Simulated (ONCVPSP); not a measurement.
## Before and after: ONCV potential for francium

ONCVPSP 4.0.1 input, shortened (lines: element, Z, core and valence counts, functional; n l f; lmax; l rc ep ncon nbas qcut; lloc lpopt rc5 dvloc0; l nproj debl; icmod fcfact rcfact), PBE, scalar-relativistic:

```
  Fr 87.00   13    3        4      upf
    1    0    2.00
    2    0    2.00
    2    1    6.00
    3    0    2.00
    3    1    6.00
    3    2   10.00
    4    0    2.00
    4    1    6.00
    4    2   10.00
    4    3   14.00
    5    0    2.00
    5    1    6.00
    5    2   10.00
    6    0    2.00
    6    1    6.00
    7    0    0.50
    2
    0    2.65    0.00    4    8    5.20
    1    2.35    0.00    4    8    4.00
    2    2.80    0.04    4    8    3.50
    4    5    1.95    2.00
    0    2    3.90
    1    3    2.50
    2    1    1.20
    0    0.00    0.00
```

In the d channel the program set the typed energies aside and used 0.050 Ha.

Change: all radii scaled by about 0.94 (s 2.50, p 2.22, d 2.64 bohr); local potential polynomial inside 1.84 bohr (lpopt 5, dvloc0 2 Ha).

Cutoffs: the cutoffs (Ha) at which the residual kinetic energy of the hardest occupied pseudo-wave falls to 1 and 0.1 mHa per electron; they do not see the model core or the augmentation charge, which bear on the density cutoff. Errors are all-electron minus pseudo energies relative to the spin-unpolarised reference configuration.

What does the change do?

The potential gets harder (8.3 Ha and 24 Ha → 8.8 Ha and 34 Ha); the errors of the 4 common tests hardly move; neither file shows a bound ghost. A smaller radius makes the pseudo-wave follow the all-electron one further in, where it bends more sharply, so more plane waves are needed.

```tsv
quantity	base	changed
cutoff, loose	8.3 Ha	8.8 Ha
cutoff, tight	24 Ha	34 Ha
loose cutoff by channel	s 8.3 Ha, p 7.2 Ha	s 8.8 Ha, p 7.9 Ha
bound ghosts	none	none
GHOST(+) flags under 300 eV	s at 112.5 eV, p at 241.8 eV	s at 94.0 eV
error for 6s2 6p6 7s1, meV [ΔE -1.53 eV]	+0.2	+0.2
error for 6s2 6p6 7s0, meV [ΔE 2.50 eV]	0.0	+0.1
error for 6s2 6p6 7s0 7p1, meV [ΔE 0.07 eV]	+0.4	+0.5
error for 6s2 6p6 6d0.5 7s0.5, meV [ΔE -0.57 eV]	-0.1	-0.1
```

Timing: of two timed runs behind this, the shorter took 6 s of wall time and the longer 6.1 s, on one thread (processor not recorded).
